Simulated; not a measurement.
The nobelium ion No25+, configuration [Xe] 4f14 5d9. All-electron calculation, Dirac Kohn-Sham, PBE, spin-unpolarised, spherical densities, finite nucleus; open shells fill j = l - 1/2 first; Fermi nuclear charge, rms radius 5.9 fm (estimated from 0.836 A^(1/3) + 0.57 fm). Program: a radial shooting solver on a logarithmic mesh with Libxc functionals.

Unscreened Slater integrals over Kohn-Sham orbitals (cm^-1). Large and small components are both included. Empty in this configuration: 6s1/2.

| integral | value |
|---|---|
| F0(5d5/2,5d5/2) | 299550 |
| F2(5d5/2,5d5/2) | 159030 |
| F4(5d5/2,5d5/2) | 109960 |
| F0(5d5/2,5d3/2) | 303680 |
| F2(5d5/2,5d3/2) | 160900 |
| G2(5d5/2,5d3/2) | 160100 |
| G4(5d5/2,5d3/2) | 110730 |
| F0(5d5/2,5p3/2) | 310270 |
| F2(5d5/2,5p3/2) | 164590 |
| G1(5d5/2,5p3/2) | 208310 |
| G3(5d5/2,5p3/2) | 132930 |
| F0(5d5/2,5p1/2) | 324960 |
| G3(5d5/2,5p1/2) | 120850 |
| F0(5d5/2,6s1/2) | 237070 |
| G2(5d5/2,6s1/2) | 42465 |
| F0(5d3/2,5d3/2) | 308070 |
| F2(5d3/2,5d3/2) | 163300 |
| F0(5d3/2,5p3/2) | 315040 |
| F2(5d3/2,5p3/2) | 167690 |
| G1(5d3/2,5p3/2) | 212840 |
| G3(5d3/2,5p3/2) | 136090 |
| F0(5d3/2,5p1/2) | 330830 |
| G1(5d3/2,5p1/2) | 202760 |
| F0(5d3/2,6s1/2) | 238770 |
| G2(5d3/2,6s1/2) | 38523 |
| F0(5p3/2,5p3/2) | 322760 |
| F2(5p3/2,5p3/2) | 173660 |
| F0(5p3/2,5p1/2) | 340070 |
| G2(5p3/2,5p1/2) | 166460 |
| F0(5p3/2,6s1/2) | 241470 |
| G1(5p3/2,6s1/2) | 29605 |
| F0(5p1/2,5p1/2) | 362570 |
| F0(5p1/2,6s1/2) | 247770 |
| G1(5p1/2,6s1/2) | 23463 |
| F0(6s1/2,6s1/2) | 208480 |

The run behind this took 0.17 s on one thread (processor not recorded).
